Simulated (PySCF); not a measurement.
## Electric field gradients and quadrupole coupling constants

Compound: C₂H₇FNSi₂ (charge -1).
Geometry (GFN2-xTB, Å), atoms numbered from 1 in this order:
```
atom  x, y, z in Å
C1    -2.4253    0.1290    0.7959
C2    -1.7171   -0.9478    0.5223
F3    -2.3879   -2.1545    0.5350
Si4    0.1434   -1.0284    0.1117
N5     0.6972    0.5374    0.1684
Si6    2.1725    1.2885   -0.0690
H7    -1.9201    1.0757    0.7893
H8    -3.4834    0.1155    1.0272
H9     0.1725   -1.7901   -1.1749
H10    0.6541   -2.0421    1.0842
H11    3.2964    0.9080    0.8413
H12    2.8042    1.1597   -1.4189
H13    1.9892    2.7495    0.1340
```

Field gradients from the PBE0/pcSseg-1 density (PySCF, non-relativistic), principal values in atomic units, ordered |Vxx| ≤ |Vyy| ≤ |Vzz|:

| atom | Vxx | Vyy | Vzz |
| --- | --- | --- | --- |
| N5 | -0.0584 | -0.3286 | 0.3870 |

Find the asymmetry η = (Vxx − Vyy)/Vzz and the couplings χ = eQV/h (234.96 MHz × Q in barn × V in au), with Q(14N) = 0.02044 b.

| atom | environment | nucleus | η | χzz (MHz) | χxx (MHz) | χyy (MHz) |
| --- | --- | --- | --- | --- | --- | --- |
| N5 | nitrogen bonded to 2 Si | 14N | 0.70 | 1.859 | -0.280 | -1.578 |

What is Vzz at N5 in SI units (1 au = 9.71736 × 10²¹ V/m²)?

0.3870 au = 3.761 × 10²¹ V/m².

Were the hydrogens deuterons (Q(2H) = 0.00286 b), χzz would run from 98 kHz (H9, H10, H12 and H11) to 230 kHz (H7).

The structure is a single GFN2-xTB conformer in the gas phase; no vibrational or solvent corrections. The pcSseg-1 basis has no diffuse functions, a weakness for an anion. GFN2-xTB bond lengths can be off by several hundredths of an ångström, more for odd bonds, and the gradients follow them. With a basis this small, the couplings can be 20 % off.

Timing: a run of the PBE0/pcSseg-1 NMR shielding calculation behind this (13 atoms in its input) took 15 s of wall time on one thread of Arm Neoverse V1, with a peak memory of 0.71 GiB. The host was shared, so the time is rough.
